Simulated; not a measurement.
Gas-phase electronic energies from the program, PBE0-D4/def2-TZVP geometries. CBS: MP2 limit from def2 TZ/QZ plus the TZ coupled-cluster correction, frozen cores. Functionals use def2-TZVPP. B3LYP here is the variant with VWN-RPA as its local correlation; programs differ in this. Scalar relativity is left out up to krypton. Each species was taken in one conformer, which may not be the lowest.

Reaction (formal exchange of groups at a B–Zn bond): `[BH2][Zn][NH2]` + `C=C1CC1` → `BC=C1CC1` + `[NH2][ZnH]`

```csv
level,ΔE (kJ/mol),difference from CCSD(T)/CBS
PBE0-D4,-53.8,-4.7
B3LYP-D4,-54.8,-5.7
PBE,-47.7,1.4
r2SCAN,-53.4,-4.3
PBE0,-51.7,-2.6
HF/def2-TZVPP,-58.3,-9.2
MP2/def2-TZVPP,-56.1,-7.0
MP2/def2-QZVPP,-54.5,-5.4
SCS-MP2/def2-QZVPP,-52.9,-3.8
HF/CBS(def2),-58.2,-9.1
CCSD(T)/CBS,-49.1,0
```

Largest T1 diagnostic among the species: 0.016.

From PBE to PBE0 (25 % exact exchange), in def2-TZVPP and without D4, ΔE moves by −4.0 kJ/mol. The D4 term adds −3.8 kJ/mol with B3LYP and −2.1 kJ/mol with PBE0; it sums over pairs of atoms, weighted by their polarisabilities, and B3LYP, whose exchange is more repulsive, gets the larger term.

CCSD(T)/CBS has its own doubt, a few kJ/mol, so smaller differences from it don't rank the levels.

Wall times of runs on species here (5 to 12 atoms): PBE0-D4/def2-TZVPP single point (4 runs), 1.3 to 2.8 s each on 2 to 4 threads; CCSD(T)/def2-TZVPP single point (2 runs), 40 to 90 s each on 4 threads. They ran on Arm Neoverse V1 or Arm Neoverse V2 (where recorded). Some hosts were shared, so the times are rough. The program was a development build.
